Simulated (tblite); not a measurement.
C5H16N2Si.
Atom-mapped SMILES: `[CH3:1][CH2:2][N:3]([CH2:4][CH3:5])[N:6]([CH3:7])[SiH3:8]` (hydrogens: H9, H10, H11 on C1; H12, H13 on C2; H14, H15 on C4; H16, H17, H18 on C5; H19, H20, H21 on C7; H22, H23, H24 on Si8)

Structure used (GFN2-xTB), in Å, numbered top down from 1:
```
atom  x, y, z in Å
C1    -1.2458   -1.9410    1.0571
C2    -1.4989   -0.8215    0.0573
N3    -0.5432    0.2641    0.2108
C4    -0.8957    1.4196   -0.6031
C5     0.0095    2.6060   -0.3035
N6     0.7988   -0.1288    0.0056
C7     1.5631   -0.0759    1.2315
Si8    1.3961   -0.9485   -1.3868
H9    -2.0389   -2.6815    0.9871
H10   -0.2977   -2.4320    0.8547
H11   -1.2277   -1.5397    2.0672
H12   -1.4855   -1.2310   -0.9674
H13   -2.4901   -0.3966    0.2391
H14   -0.8515    1.1855   -1.6793
H15   -1.9283    1.6794   -0.3546
H16   -0.0566    2.8710    0.7486
H17    1.0415    2.3628   -0.5405
H18   -0.2949    3.4614   -0.9012
H19    1.3533   -0.9236    1.8920
H20    1.3223    0.8427    1.7670
H21    2.6241   -0.0817    0.9906
H22    0.6230   -0.4966   -2.5429
H23    1.3111   -2.4191   -1.3235
H24    2.8004   -0.5553   -1.4981
```

All values are computed: GFN2-xTB (tblite) harmonic vibrations without scaling, gas phase. The method is semi-empirical: single wavenumbers can be off by several per cent or more. Modes of hydrogen on silicon can be 10 to 20 % off. One conformer, not necessarily the lowest.

Harmonic wavenumbers (cm⁻¹): 67.3, 86.2, 100.5, 115.8, 136.6, 175.6, 197.8, 206.7, 243.9, 250.8, 315.4, 328.2, 404.8, 461.6, 511.2, 570.6, 610.3, 645.9, 764.5, 818.5, 824.0, 830.8, 844.3, 880.0, 983.5, 1006.7, 1078.1, 1082.4, 1094.4, 1106.9, 1130.7, 1154.9, 1180.0, 1182.5, 1241.1, 1256.0, 1291.4, 1328.2, 1359.6, 1399.8, 1405.9, 1408.9, 1470.6, 1472.4, 1478.9, 1489.3, 1490.6, 1497.7, 1506.7, 1510.6, 2152.5, 2257.3, 2259.6, 2819.1, 2838.9, 2917.4, 2952.7, 2961.3, 2995.3, 3015.8, 3035.7, 3039.0, 3042.5, 3043.2, 3045.9, 3050.3.

A = 1649, B = 1490, C = 1116 MHz; mass 132.108 u (most abundant isotopes); point group C1, symmetry number 1.

Question: Zero-point energy?

Answer: Half the sum of the wavenumbers: 44713 cm⁻¹ = 127.84 kcal/mol.

Question: What is S at 298.15 K and 1 bar for an ideal gas of classical rigid rotors and harmonic oscillators?

Answer: Translation 40.57, rotation 29.15, vibration 35.86: S = 105.6 cal/(mol K).

Question: And Cp and H(298.15 K) − H(0)?

Answer: Cp = 45.29 cal/(mol K), of which vibrations give 37.35 (their classical limit is 66 R = 131.2); H(298.15 K) − H(0) = 8.14 kcal/mol without the zero-point energy, 5.77 from vibrations.

Question: Which modes carry the vibrational entropy at 298.15 K?

Answer: 67.3 cm⁻¹: 4.23; 86.2 cm⁻¹: 3.74; 100.5 cm⁻¹: 3.44; 115.8 cm⁻¹: 3.17; 136.6 cm⁻¹: 2.85; 175.6 cm⁻¹: 2.37 cal/(mol K); the other 60 give 16.05 together.

Question: Blend soft modes into free rotors: weight 1/[1 + (100 cm⁻¹/ν̃)⁴] for the oscillator and the rest for a rotor with moment μB/(μ + B), μ = h/(8π²ν), B = 10⁻⁴⁴ kg m². What vibrational entropy results?

Answer: 34.06 cal/(mol K) in place of 35.86, which changes −T·S at 298.15 K by +0.54 kcal/mol.

Question: What must be added to the electronic energy to get the Gibbs energy at 298.15 K and 1 bar?

Answer: ZPE + [H(298.15 K) − H(0)] − T·S = 127.84 + 8.14 − 31.48 = 104.50 kcal/mol.

Question: How do the functions run with temperature in this model?

Answer: 
```json
{"T (K)": "100", "S (cal/(mol K))": "70.7", "Cp (cal/(mol K))": "22.3", "H − H(0) (kcal/mol)": "1.42", "G − H(0) (kcal/mol)": "-5.65", "ln q(vib)": "1.73"}
{"T (K)": "200", "S (cal/(mol K))": "89.9", "Cp (cal/(mol K))": "34.0", "H − H(0) (kcal/mol)": "4.26", "G − H(0) (kcal/mol)": "-13.73", "ln q(vib)": "5.05"}
{"T (K)": "300", "S (cal/(mol K))": "105.9", "Cp (cal/(mol K))": "45.5", "H − H(0) (kcal/mol)": "8.23", "G − H(0) (kcal/mol)": "-23.53", "ln q(vib)": "8.36"}
{"T (K)": "500", "S (cal/(mol K))": "134.5", "Cp (cal/(mol K))": "67.9", "H − H(0) (kcal/mol)": "19.64", "G − H(0) (kcal/mol)": "-47.62", "ln q(vib)": "14.78"}
{"T (K)": "800", "S (cal/(mol K))": "172.0", "Cp (cal/(mol K))": "91.4", "H − H(0) (kcal/mol)": "43.81", "G − H(0) (kcal/mol)": "-93.76", "ln q(vib)": "23.94"}
{"T (K)": "1000", "S (cal/(mol K))": "193.5", "Cp (cal/(mol K))": "102.0", "H − H(0) (kcal/mol)": "63.20", "G − H(0) (kcal/mol)": "-130.35", "ln q(vib)": "29.67"}
```

q(vib) and H(0) count from the zero-point level.

Hindered rotation and anharmonicity are outside this model. Other conformers, if any are populated, would add a mixing term that is left out. The structure is chiral; the term R ln 2 for an equal mix with its mirror image is left out.

Hardware: one thread of an Arm Neoverse V1, on a shared host. Cost: 1.1 s wall. This covers the Hessian and the dipole derivatives.
